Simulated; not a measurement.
Task: These are the eigenvalues of the occupied orbitals of an atom or ion with whole-number occupations (eV). All-electron calculation, scalar-relativistic Kohn-Sham, PBEsol, spin-polarised, spherical densities, finite nucleus; Fermi nuclear charge, rms radius of each element as measured or else 0.836 A^(1/3) + 0.57 fm. Program: a radial shooting solver on a logarithmic mesh with Libxc functionals.

| orbital | eigenvalue |
|---|---|
| 1s | -119125.1 |
| 2s | -27126.53 |
| 2p | -23670.62 |
| 3s | -10649.49 |
| 3p | -9656.886 |

Which element is it, and in what charge state? The configuration may be excited. Open shells, if any, are filled with parallel spins first.

Result: Z = 91, protactinium, charge +73: Pa73+ in [Ar]. The list shows which subshells hold electrons but not how many an open one holds; the 1s level, -4377.8 hartree, gives Z - s = 93.6 by -(Z - s)^2/2, which with screening and relativity narrows Z to a few neighbours, and the depths of the outer levels then fix element, charge and occupations together.

Timing: the calculation behind this took 0.1 s of wall time on one thread (processor not recorded).
